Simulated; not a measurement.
All-electron atom: Rb2+ in [Ar] 3d10 4s1 4p5 4d1 (not the ground configuration).

All-electron calculation, Dirac Kohn-Sham, BLYP, spin-unpolarised, spherical densities, finite nucleus; open shells fill j = l - 1/2 first; Fermi nuclear charge, rms radius 4.2036 fm. Program: a radial shooting solver on a logarithmic mesh with Libxc functionals.

Energy parts (hartree):
part                       energy
total                 -2979.33522
kinetic                3064.30420
electron-nucleus      -7162.65415
Hartree                1219.49621
exchange-correlation   -100.48148

Orbitals (lengths in bohr, moments of r in powers of bohr; <r^-3> diverges for s and p1/2; r(max) is where P^2 peaks; r(90%) holds 90 % of the orbital's charge):
| orbital | occ. | eigenvalue (hartree) | r(90%) | <r^2> | <r^-3> | r(max) |
|---|---|---|---|---|---|---|
| 1s1/2 | 2 | -553.3413 | 0.0721 | 0.002187 | - | 0.02628 |
| 2s1/2 | 2 | -74.71124 | 0.275 | 0.03723 | - | 0.1497 |
| 2p1/2 | 2 | -67.86345 | 0.249 | 0.02845 | - | 0.1173 |
| 2p3/2 | 4 | -65.62765 | 0.255 | 0.02987 | 1567 | 0.1206 |
| 3s1/2 | 2 | -11.86175 | 0.758 | 0.2993 | - | 0.4510 |
| 3p1/2 | 2 | -9.40811 | 0.779 | 0.3058 | - | 0.4404 |
| 3p3/2 | 4 | -9.07170 | 0.794 | 0.3182 | 238.2 | 0.4492 |
| 3d3/2 | 4 | -4.77400 | 0.850 | 0.3331 | 31.85 | 0.3910 |
| 3d5/2 | 6 | -4.71677 | 0.855 | 0.3378 | 30.69 | 0.3937 |
| 4s1/2 | 1 | -1.96950 | 2.05 | 2.223 | - | 1.236 |
| 4p1/2 | 2 | -1.36779 | 2.35 | 2.862 | - | 1.358 |
| 4p3/2 | 3 | -1.32908 | 2.40 | 2.971 | 27.52 | 1.384 |
| 4d3/2 | 1 | -0.53295 | 3.80 | 7.011 | 1.713 | 1.939 |
| 4d5/2 | 0 | -0.52996 | 3.82 | 7.086 | 1.653 | 1.951 |

The highest occupied level is 4d3/2 at -14.502 eV. Summed over all electrons, <r^2> = 29.97 bohr^2, which gives a Langevin (diamagnetic) susceptibility term of -23.7 x 10^-6 cm^3/mol. The density falls to 0.001 e/bohr^3 at r = 3.76 bohr. The electron density at the nucleus is 5.491e+04 e/bohr^3.

Cost: the run behind this took 0.15 s of wall time on one thread (processor not recorded).
